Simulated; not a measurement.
Compare A (`C[SiH]1B[SiH2]1`) with its isomer B (`B1[SiH2]C[SiH2]1`).

Program: an electronic-structure code. Geometries: PBE0-D4/def2-TZVP. ΔE: electronic, gas phase. CBS: MP2 limit from def2 TZ/QZ plus the TZ coupled-cluster correction, frozen cores. DFT in def2-TZVPP. B3LYP here is the variant with VWN-RPA as its local correlation; programs differ in this.

Question: Which is lower in electronic energy at CCSD(T)/CBS, and by how much? (Estimate.)

Answer: The calculation gave: B, by 30.2 kJ/mol.

Question: Give E(B) − E(A) in kJ/mol with B2PLYP, BLYP-D4, B3LYP-D4, B3LYP, r2SCAN-D4, HF/def2-TZVPP, CCSD(T)/def2-SVP. (An estimate is asked.)

Answer: Computed: B2PLYP -24.0, BLYP-D4 -11.2, B3LYP-D4 -24.2, B3LYP -22.1, r2SCAN-D4 -18.5, HF/def2-TZVPP -76.3, CCSD(T)/def2-SVP -19.9. None reverses the order clearly.

Question: Does the order hold for the free energy at 298.15 K (harmonic terms from PBE0-D4)? (Estimate.)

Answer: The calculation gave: Yes: G(B) − G(A) = -32.9 kJ/mol.

Largest T1 diagnostic: 0.013.

At CCSD(T), def2-SVP lies +10.3 kJ/mol from the extrapolated value and def2-TZVPP +2.6 kJ/mol. In def2-TZVPP, CCSD(T) changes the Hartree–Fock value by +48.7 kJ/mol (the triples alone add +11.2 kJ/mol) and MP2 by +54.1 kJ/mol.

Wall-clock times of runs on species here (11 atoms): BLYP-D4/def2-TZVPP single point (2 runs), 3.4 to 3.6 s each; CCSD(T)/def2-TZVPP single point (2 runs), 8 to 9.5 min each. They ran on 2 threads of Arm Neoverse V1 or Arm Neoverse V2. The hosts were shared, and the program was a development build.
